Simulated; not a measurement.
`[SiH3]C1([SiH3])[SiH2]S1` + `OB(O)[SiH3]` → `OB([SiH3])O[SiH3]` + `[SiH3]C1[SiH2]S1`  (ligand exchange at the Si–C bond)

Isolated molecules relaxed with PBE0-D4/def2-TZVP; ΔE leaves out vibrations. CCSD(T)/CBS is the MP2 limit (def2-TZVPP, def2-QZVPP) plus CCSD(T) − MP2 in def2-TZVPP, frozen cores. Functionals use def2-TZVPP. B3LYP here is the variant with VWN-RPA as its local correlation; programs differ in this. Each species was taken in one conformer, which may not be the lowest.

```
             level  ΔE (kJ/mol)
           PBE0-D4        -73.6
          B3LYP-D4        -83.6
           ωB97M-V        -81.2
            B2PLYP        -87.4
   CCSD/def2-TZVPP        -84.9
    MP2/def2-QZVPP        -76.1
SCS-MP2/def2-QZVPP        -83.1
     MP2/CBS(def2)        -75.1
```

**Question.** What does CCSD(T)/CBS give? (Best estimate.)

**Answer.** The calculation gave: -79.0 kJ/mol. The listed levels differ from it by 5.4, -4.6, -2.2, -8.4, -5.9, 2.9, -4.1, 3.9 kJ/mol.

Largest T1 diagnostic among the species: 0.014.

From PBE to PBE0 (25 % exact exchange), in def2-TZVPP and without D4, ΔE moves by −3.8 kJ/mol. The D4 term adds +8.3 kJ/mol with B3LYP and +4.4 kJ/mol with PBE0; it sums over pairs of atoms, weighted by their polarisabilities, and B3LYP, whose exchange is more repulsive, gets the larger term. In def2-TZVPP, CCSD(T) changes the Hartree–Fock value by +26.4 kJ/mol (the triples alone add +4.6 kJ/mol) and MP2 changes it by +30.2 kJ/mol.

CCSD(T)/CBS has its own doubt, a few kJ/mol and more with outer-core shells, so smaller differences from it don't rank the levels.

Wall-clock times of runs on species here (9 to 13 atoms): PBE0-D4/def2-TZVPP single point (4 runs), 3.2 to 6.5 s each on 2 to 4 threads; B97M-V/def2-TZVPP single point (2 runs), 10 to 17 s each on 2 threads; MP2/def2-QZVPP single point (4 runs), 19 to 54 s each on 2 to 4 threads; CCSD(T)/def2-TZVPP single point (4 runs), 83 s to 11 min each on 2 to 4 threads. They ran on Arm Neoverse V1 or Arm Neoverse V2. The hosts were shared, and the program was a development build.
